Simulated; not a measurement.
Problem. Ac+, 88 electrons, occupied as [Rn] 7s2 (the NIST ground configuration). Method: scalar-relativistic Kohn-Sham, PBE, spin-unpolarised, spherical densities, point nucleus; computed with a radial shooting solver on a logarithmic mesh with Libxc functionals. Some entries of the table are withheld. Estimate them.

| orbital | occ. | eigenvalue (eV) | <1/r> (bohr^-1) |
|---|---|---|---|
| 1s | 2 | -107131.9 | (1) |
| 2s | 2 | -19782.99 | (2) |
| 2p | 6 | -16605.14 | 23.16 |
| 3s | 2 | -4938.627 | 10.09 |
| 3p | 6 | (3) | 8.908 |
| 3d | 10 | -3240.205 | 8.296 |
| 4s | 2 | (4) | 4.385 |
| 4p | 6 | -941.7567 | 3.884 |
| 4d | 10 | -636.4225 | 3.506 |
| 4f | 14 | -307.9369 | 3.154 |
| 5s | 2 | -269.9424 | (5) |
| 5p | 6 | -182.2856 | 1.679 |
| 5d | 10 | -87.2791 | 1.372 |
| 6s | 2 | -47.6670 | 0.8208 |
| 6p | 6 | -27.0230 | 0.6574 |
| 7s | 2 | -9.2702 | (6) |

Solution. 
(1) 1s <1/r> (bohr^-1): 116.0
(2) 2s <1/r> (bohr^-1): 27.31
(3) 3p eigenvalue (eV): -4049.125
(4) 4s eigenvalue (eV): -1232.541
(5) 5s <1/r> (bohr^-1): 1.944
(6) 7s <1/r> (bohr^-1): 0.3190

The run behind this took 0.23 s of wall time on one thread (processor not recorded).
